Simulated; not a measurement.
Program: an electronic-structure code.

The input (input.yaml):

```yaml
crystal:
  lattice:
    - [7.53, 0.0, 0.0]
    - [-3.765, 6.521171, 0.0]
    - [0.0, 0.0, 13.0]
  atoms:
    - { symbol: B, position: [-0.00410509, -0.00224019, 0.05247815] }
    - { symbol: "N", position: [0.21811949, 0.10887242, 0.05264888] }
    - { symbol: B, position: [-0.00407623, 0.33112463, 0.05259799] }
    - { symbol: "N", position: [0.21814425, 0.44220993, 0.05264621] }
    - { symbol: B, position: [-0.00407567, 0.6644294, 0.05259559] }
    - { symbol: "N", position: [0.21814359, 0.7755616, 0.05264424] }
    - { symbol: B, position: [0.32928321, -0.00222535, 0.05264471] }
    - { symbol: "N", position: [0.55147576, 0.10888613, 0.05262573] }
    - { symbol: B, position: [0.32928133, 0.3311346, 0.05264527] }
    - { symbol: "N", position: [0.55147416, 0.44221642, 0.05262441] }
    - { symbol: B, position: [0.32925868, 0.66444349, 0.05266895] }
    - { symbol: "N", position: [0.5514894, 0.77555932, 0.05261457] }
    - { symbol: B, position: [0.66257217, -0.00222635, 0.05258509] }
    - { symbol: "N", position: [0.88481014, 0.10888591, 0.05250563] }
    - { symbol: B, position: [0.66260056, 0.33111472, 0.0526457] }
    - { symbol: "N", position: [0.88482148, 0.44222497, 0.05260837] }
    - { symbol: B, position: [0.66257103, 0.66442523, 0.05258211] }
    - { symbol: "N", position: [0.88480673, 0.77554995, 0.0524983] }
    - { symbol: Si, position: [0.02907165, 0.01609134, 0.38062036] }
    - { symbol: H, position: [-0.07861666, 0.12276133, 0.34051547] }
    - { symbol: H, position: [-0.07266939, -0.1978219, 0.34003052] }
    - { symbol: H, position: [0.24766461, 0.12855302, 0.34680755] }
    - { symbol: H, position: [0.0198729, 0.01085269, 0.49528058] }
basis:
  ecutwfc: 420.0
kpoints:
  mp_grid: { grid: [2, 2, 1] }
hamiltonian:
  xc: pbe
  pseudopotentials: { kind: paw, paw: { folder: soft_1 } }
scf:
  occupations: { method: fermi_dirac, width: 0.05 }
  lower_state_search: "off"
  max_iter: 96
neb:
  images: 7
  f_tol: 0.05
  initial_path: idpp
  max_iterations: 8
  final_atoms:
    - { symbol: B, position: [0.00327717, -0.00298502, 0.11704912] }
    - { symbol: "N", position: [0.25230885, 0.12181846, 0.10203679] }
    - { symbol: B, position: [0.01742893, 0.33599095, 0.06379294] }
    - { symbol: "N", position: [0.24260912, 0.45007447, 0.06549662] }
    - { symbol: B, position: [0.01742701, 0.67264709, 0.06355578] }
    - { symbol: "N", position: [0.2425904, 0.78379037, 0.06562165] }
    - { symbol: B, position: [0.35782179, 0.00222723, 0.06940842] }
    - { symbol: "N", position: [0.57544167, 0.11638473, 0.05699984] }
    - { symbol: B, position: [0.35778339, 0.34683647, 0.06910274] }
    - { symbol: "N", position: [0.57540597, 0.45027373, 0.05663597] }
    - { symbol: B, position: [0.35504283, 0.67316535, 0.06322267] }
    - { symbol: "N", position: [0.57619086, 0.78372385, 0.06447071] }
    - { symbol: B, position: [0.6898966, 0.00694958, 0.06236424] }
    - { symbol: "N", position: [0.9083649, 0.11788131, 0.07183213] }
    - { symbol: B, position: [0.68771014, 0.33947775, 0.05639526] }
    - { symbol: "N", position: [0.90869161, 0.44993717, 0.05549786] }
    - { symbol: B, position: [0.68990468, 0.67421729, 0.06190252] }
    - { symbol: "N", position: [0.90838433, 0.78177102, 0.07116598] }
    - { symbol: Si, position: [-0.03565265, -0.02339296, 0.27960614] }
    - { symbol: H, position: [0.29648742, 0.14481399, 0.17891086] }
    - { symbol: H, position: [-0.12398009, -0.23525453, 0.32418166] }
    - { symbol: H, position: [0.17320526, 0.09898015, 0.33065247] }
    - { symbol: H, position: [-0.1600167, 0.06507005, 0.32284233] }
  order_check: true
  n_images: 5
```

Command:

```bash
$ dft run input.yaml --threads 1 --pin off --max-ram 3072MiB --backend cpu --events-out ev --progress --plain --runs-dir out
```

What does the program answer?

The input was rejected before any iteration.

```
Error: YAML parse error: error: line 71 column 3: unknown field `n_images`, expected one of images, spring, climbing, order_check, relax_end_points, f_tol, exx_force_gate, max_iterations, max_displacement, density_extrapolation, optimiser, initial_path, freeze_fraction, magnetization_jump, magnetization_bend, levels_near_fermi, parallel_images, constraints, final_atoms
  --> <input>:71:3
   |
69 |     - { symbol: H, position: [-0.1600167, 0.06507005, 0.32284233] }
70 |   order_check: true
71 |   n_images: 5
   |   ^ unknown field `n_images`, expected one of images, spring, climbing, order_check, relax_end_points, f_tol, exx_force_gate, max_iterations, max_displacement, density_extrapolation, optimiser, initial_path, freeze_fraction, magnetization_jump, magnetization_bend, levels_near_fermi, parallel_images, constraints, final_atoms
72 | checkpoint: { write: ck, compress: false, write_wavefunctions: fals…
```

Timing: the PBE path search behind this (23 atoms in its input) lasted 0.02 s of wall time on one thread of Intel Xeon 6975P-C (Granite Rapids). The host was shared with other jobs. The program was a development build.
